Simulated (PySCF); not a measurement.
Species: C6H4ClNO2.
Z-matrix (Å and degrees, PBE0-D3(BJ)/def2-SVP geometry), rows numbered from 1:
```
O 
N   1  1.2070
O   2  1.2116  1  125.71
C   2  1.4680  1  117.73  3  -178.08
C   4  1.3935  2  116.56  1   145.30
C   5  1.3883  4  120.20  2  -178.01
C   6  1.3948  5  119.43  4    -1.21
C   7  1.3907  6  120.40  5    -0.15
C   8  1.3972  7  120.70  6     1.10
Cl  9  1.7193  4  123.43  2    -3.62
H   5  1.0906  4  117.93  2     2.01
H   6  1.0914  5  119.95  4   179.05
H   7  1.0921  6  120.27  5  -179.67
H   8  1.0910  7  120.99  6  -178.69
```

The closed-shell ground state was solved at several levels (PySCF, density fitting, gas phase, non-relativistic).

| level | basis functions | HOMO (eV) | LUMO (eV) | gap (eV) | dipole (D) |
| --- | --- | --- | --- | --- | --- |
| B3LYP/pcSseg-1 | 197 | -7.64 | -2.69 | 4.95 | 4.86 |
| PBE0/def2-SVPD | 245 | -7.89 | -2.64 | 5.25 | 4.95 |

What might PBE0/pcSseg-1 (197 basis functions) give for the same quantities?

HOMO -7.89 eV, LUMO -2.50 eV, gap 5.39 eV, dipole 4.90 D.

Over all these levels, which gives the widest orbital gap and which the narrowest?

PBE0/pcSseg-1 (global hybrid, 25 % exact exchange) has the widest, 5.39 eV, and B3LYP/pcSseg-1 (global hybrid, 20 % exact exchange) the narrowest, 4.95 eV. The two share the basis. From the narrowest to the widest the HOMO moves by -0.25 eV and the LUMO by +0.19 eV.

How far do the dipole and the HOMO energy spread over the levels?

The dipole runs from 4.86 to 4.95 D (mean 4.91 D) and the HOMO from -7.89 to -7.64 eV.

Wall times with 14 atoms in the input: B3LYP/pcSseg-1 NMR shielding, 27 s; PBE0/pcSseg-1 NMR shielding, 32 s; TDDFT PBE0/def2-SVPD, 6.1 min. They ran on one thread of Arm Neoverse V1. The times give a sense of scale, and aren't a controlled comparison. The hosts were shared with other jobs, which can slow a run.
